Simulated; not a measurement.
Reactions of `C=C1CCCCC1`.

Program: an electronic-structure code. Geometries: PBE0-D4/def2-TZVP. ΔE: electronic, gas phase. CBS: MP2 limit from def2 TZ/QZ plus the TZ coupled-cluster correction, frozen cores. This one scheme is used for every species, atoms too. For atomizations the MP2-based limit and the directly extrapolated one differ by several kJ/mol either way, and by 10 to 25 for some Ge, Se and Sn compounds, so smaller differences from it don't rank the levels. Functionals use def2-TZVPP. No spin–orbit coupling; open shells (•) take unrestricted orbitals. Spin–orbit coupling would lower the free atoms: a little for C. Each species was taken in one conformer, which may not be the lowest.

```tsv
reaction	MP2/CBS(def2) (eV)	r2SCAN-D4 (eV)	CCSD(T)/def2-SVP (eV)
`C=C1CCCCC1` → `CC#CCCCC`	1.25	1.32	1.35
`C=C1CCCCC1` → `CC1=C(C)CCC1`	-0.04	-0.07	-0.02
`C=C1CCCCC1` → `CC=C1CCCC1`	0.19	0.15	0.20
`C=C1CCCCC1` → `C1C[C@H]2CC[C@@H]1C2`	-0.40	-0.24	-0.28
`C=C1CCCCC1` → `C[C@@]12CCC[C@@H]1C2`	0.24	0.31	0.29
`C=C1CCCCC1` → `CCC1C=CCC1`	0.20	0.22	0.23
`C=C1CCCCC1` → 7 C• + 12 H•	84.12	83.34	80.27
```

(1) Give the CCSD(T)/CBS values in the same order. (Best estimate.)

Largest T1 diagnostic: 0.010, for `CC#CCCCC`.

## Answers

(1) Computed: 1.28, -0.02, 0.19, -0.28, 0.37, 0.20, 83.01 eV.

Wall-clock times of runs on species here (19 atoms): PBE0-D4/def2-TZVPP single point (7 runs), 3.5 to 22 s each; CCSD(T)/def2-TZVPP single point (7 runs), 10 s to 3.3 min each. They ran on one NVIDIA H100 GPU, with 2 threads of AMD EPYC 7R13. The hosts and some GPUs were shared with other jobs. The program was a development build.
